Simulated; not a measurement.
Reactions of `CSB[SiH3]`.

Program: an electronic-structure code. Geometries: PBE0-D4/def2-TZVP. ΔE: electronic, gas phase. CBS: MP2 limit from def2 TZ/QZ plus the TZ coupled-cluster correction, frozen cores. This one scheme is used for every species. DFT in def2-TZVPP. For Ga, Ge, Se outer-core shells are correlated without core-valence functions, which leaves a few kJ/mol of doubt a bond. Scalar relativity is left out up to krypton. Each species was taken in one conformer, which may not be the lowest.

```
                                                              reaction  CCSD/CBS(def2) (kJ/mol)  B2PLYP (kJ/mol)  CCSD(T)/CBS(def2) (kJ/mol)
               `CSB[SiH3]` + `N[SiH](N)N` → `N[SiH](N)N[SiH3]` + `BSC`                      -66              -65                         -64
      `CSB[SiH3]` + `[GaH2][GeH3]` → `[SiH3][BH][GaH2]` + `C[S][GeH3]`                      106              116                         110
                                `CSB[SiH3]` + H–F → `FB[SiH3]` + CH₃SH                      -20              -25                         -13
`CSB[SiH3]` + `CO[SiH2][S][GeH3]` → `CS[BH][GeH3]` + `CO[SiH2]S[SiH3]`                      -27              -23                         -27
               `CSB[SiH3]` + `C[Se]C(O)O` → `C[Se]B[SiH3]` + `CSC(O)O`                        1                6                           2
                   `CSB[SiH3]` + `CCC(C)=O` → `CC(=O)[SiH3]` + `CCBSC`                       11                9                          11
                                `CSB[SiH3]` + H₂O → `OB[SiH3]` + CH₃SH                      -22              -27                         -17
                              `CSB[SiH3]` + `BO` → `BOB[SiH3]` + CH₃SH                        8               12                          15
         `CSB[SiH3]` + `BN(C)[SiH2]Cl` → `BN(C)[SiH2][SiH3]` + `CSBCl`                       21               18                          19
                           `CSB[SiH3]` + `COCS` → `COCS[SiH3]` + `BSC`                      -66              -65                         -66
```

Largest T1 diagnostic: 0.015, for `CC(=O)[SiH3]`.

Wall-clock times of runs on species here (2 to 15 atoms): PBE0-D4/def2-TZVPP single point (28 runs), 0.15 to 4.9 s each on 2 to 4 threads, plus one NVIDIA H100 GPU for one of the runs; PBE0-D4/def2-TZVP relaxation (28 runs), 0.76 s to 2.6 min each on 2 to 4 threads, plus one NVIDIA H100 GPU for one of the runs; PBE0-D4/def2-TZVP vibrational analysis (21 runs), 0.8 s to 4.5 min each on 2 to 4 threads; CCSD(T)/def2-TZVPP single point (28 runs), 0.25 s to 18 min each on 2 to 4 threads, plus one NVIDIA H100 GPU for 2 of the runs. They ran on various AMD EPYC, Arm Neoverse and Intel Xeon processors (where recorded). Some hosts and some GPUs were shared, and the program was a development build.
